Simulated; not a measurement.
The same ligand exchange along the group C, Si, Ge.

Gas-phase electronic energies from the program, PBE0-D4/def2-TZVP geometries. CBS: MP2 limit from def2 TZ/QZ plus the TZ coupled-cluster correction, frozen cores. Small cases extrapolate CCSD(T) itself. DFT in def2-TZVPP. For Ge outer-core shells are correlated without core-valence functions, which leaves a few kJ/mol of doubt a bond. Scalar relativity is left out up to krypton. Each species was taken in one conformer, which may not be the lowest.

| reaction | B2PLYP (eV) | RPA@PBE/def2-TZVPP (eV) | MP2/CBS(def2) (eV) | CCSD(T)/CBS(def2) (eV) |
| --- | --- | --- | --- | --- |
| `CNCF` + H–F → `FCF` + CH₃NH₂ | 0.29 | 0.29 | 0.46 | 0.39 |
| `F[SiH2]N[SiH3]` + H–F → `F[SiH2]F` + `N[SiH3]` | -0.79 | -0.72 | -0.68 | -0.70 |
| `[F][GeH2][NH][GeH3]` + H–F → `[F][GeH2][F]` + `[NH2][GeH3]` | -0.44 | -0.33 | -0.25 | -0.28 |

Largest T1 diagnostic: 0.012, for `[F][GeH2][F]`.

Extrapolated directly: `F[SiH2]N[SiH3]` + H–F → `F[SiH2]F` + `N[SiH3]`.

Wall times of runs on species here: PBE0-D4/def2-TZVP vibrational analysis (10 runs), 1.2 s to 1.8 min each. They ran on 2 to 4 threads of various AMD EPYC and Arm Neoverse processors (where recorded), plus one NVIDIA H100 GPU for 2 of the runs. Some shared hosts and GPUs; development build.
